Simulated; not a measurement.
Values are calculated unless marked as measured or tabulated.
These are the eigenvalues of the occupied orbitals of an atom or ion with whole-number occupations (eV). Code: a radial shooting solver on a logarithmic mesh with Libxc functionals. Model: scalar-relativistic Kohn-Sham, PBE, spin-unpolarised, spherical densities, finite nucleus; Fermi nuclear charge, rms radius of each element as measured or else 0.836 A^(1/3) + 0.57 fm.

orbital  eigenvalue
1s        -153755.8
2s        -30091.69
2p        -23837.95
3s        -7867.115
3p        -6173.816
3d        -4955.495
4s        -2136.010
4p        -1585.680
4d        -1121.271
4f        -660.8123
5s        -505.4673
5p        -327.4029
5d        -166.0903
6s         -78.6624
6p         -37.7791
5f         -19.7763
7s         -11.4414

Which element is it, and in what charge state? The configuration may be excited.

Answer. Z = 103, lawrencium, charge +1: Lr+ in [Rn] 5f14 7s2. The list shows which subshells hold electrons but not how many an open one holds; the 1s level, -5650.4 hartree, gives Z - s = 106.3 by -(Z - s)^2/2, which with screening and relativity narrows Z to a few neighbours, and the depths of the outer levels then fix element, charge and occupations together.

Timing: the run behind this took 0.32 s on one thread (processor not recorded).
